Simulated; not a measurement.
All-electron atom: the fermium ion Fm19+ in [Hg] 5f1. All-electron calculation, non-relativistic Kohn-Sham, LB94 model potential, spin-polarised, spherical densities, point nucleus; open shells are filled with parallel spins first (spin-orbit coupling, left out, can overturn this in heavy ions); relativity is left out, which matters for an element this heavy. Program: a radial shooting solver on a logarithmic mesh with Libxc functionals.

Normalised radial functions P(r) = r R(r), r in bohr:

r         6s down
0.00134    0.0642
0.001773   0.0812
0.002346   0.1011
0.003104   0.1232
0.004107   0.1455
0.005434   0.1646
0.007247   0.1742
0.009589   0.1649
0.01269    0.1260
0.01679    0.0489
0.02221   -0.0652
0.02939   -0.1921
0.03889   -0.2753
0.05145   -0.2367
0.06808   -0.0317
0.0908     0.2653
0.1201     0.3878
0.159      0.1220
0.2103    -0.3714
0.2783    -0.5042
0.3682     0.0605
0.4872     0.7060
0.6446     0.4533
0.8529    -0.5831
1.138     -1.1926
1.505     -0.8141
1.991     -0.2476
2.635     -0.0301
3.486     -0.0012

6s down: eigenvalue -371.67 eV, 5 radial nodes at r = 0.0191, 0.0703, 0.171, 0.360, 0.735 bohr, <r> = 1.15 bohr, 90 % of the charge inside 1.58 bohr.

Time and hardware: the calculation behind this needed 0.23 s (wall time) on one thread (processor not recorded).
